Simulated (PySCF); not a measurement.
Electron correlation in Os (osmium, neutral)

[Xe] 4f14 5d6 6s1 6p1, one real determinant (an excited configuration). Calculation: PySCF 2.14, in def2-QZVPPD with the def2 core potential (60 electrons) (7s5p4d4f2g, 88 functions); a scalar-relativistic core potential. Frozen: 5s2 5p6; 8 electrons correlated.

| level | correlation energy (mhartree) |
| --- | --- |
| CCSD | -145.64 |
| (T) | -5.56 |
| CCSD(T) | -151.20 |

Diagnostics: T1 = 0.0097, D1 = 0.0301, largest double amplitude 0.067.

The real determinant used has ⟨L²⟩ near 8 against 12 for a pure F term, so it mixes terms. Spin-orbit coupling, absent here, splits the open shell strongly.

Cost of the coupled-cluster step: roughly 19 core-seconds, for 8 correlated electrons.

Iterations:

```
CC2 = 0
CCSD nocc = (np.int64(7), np.int64(1)), nmo = (84, 84)
frozen orbitals [[0, 1, 2, 3], [0, 1, 2, 3]]
max_cycle = 100
direct = 0
conv_tol = 1e-08
conv_tol_normt = 1e-06
diis_space = 8
diis_start_cycle = 0
Init t2, MP2 energy = -0.139649175052855
Init E_corr(UCCSD) = -0.139649175053131
cycle = 1  E_corr(UCCSD) = -0.143182705295724  dE = -0.00353353024  norm(t1,t2) = 0.0332358
cycle = 2  E_corr(UCCSD) = -0.144392731778162  dE = -0.00121002648  norm(t1,t2) = 0.0154271
cycle = 3  E_corr(UCCSD) = -0.145246625509806  dE = -0.000853893732  norm(t1,t2) = 0.0102212
cycle = 4  E_corr(UCCSD) = -0.145408146530034  dE = -0.00016152102  norm(t1,t2) = 0.00654965
cycle = 5  E_corr(UCCSD) = -0.145580082104514  dE = -0.000171935574  norm(t1,t2) = 0.00359411
cycle = 6  E_corr(UCCSD) = -0.145646266416189  dE = -6.61843117e-05  norm(t1,t2) = 0.00150108
cycle = 7  E_corr(UCCSD) = -0.145640878459751  dE = 5.38795644e-06  norm(t1,t2) = 0.0005463
cycle = 8  E_corr(UCCSD) = -0.145640913106141  dE = -3.46463898e-08  norm(t1,t2) = 0.000160094
cycle = 9  E_corr(UCCSD) = -0.145641495056761  dE = -5.8195062e-07  norm(t1,t2) = 6.37964e-05
cycle = 10  E_corr(UCCSD) = -0.14564147536135  dE = 1.96954107e-08  norm(t1,t2) = 2.24225e-05
cycle = 11  E_corr(UCCSD) = -0.145641373365266  dE = 1.01996084e-07  norm(t1,t2) = 9.40472e-06
cycle = 12  E_corr(UCCSD) = -0.14564144203284  dE = -6.8667574e-08  norm(t1,t2) = 2.3291e-06
cycle = 13  E_corr(UCCSD) = -0.145641442473033  dE = -4.40193076e-10  norm(t1,t2) = 6.80633e-07
UCCSD converged
E(UCCSD) = -89.92948250110959  E_corr = -0.1456414424730328
UCCSD(T) correction = -0.00555991697090031
```

The reference is one real determinant that mixes LS terms of this configuration.
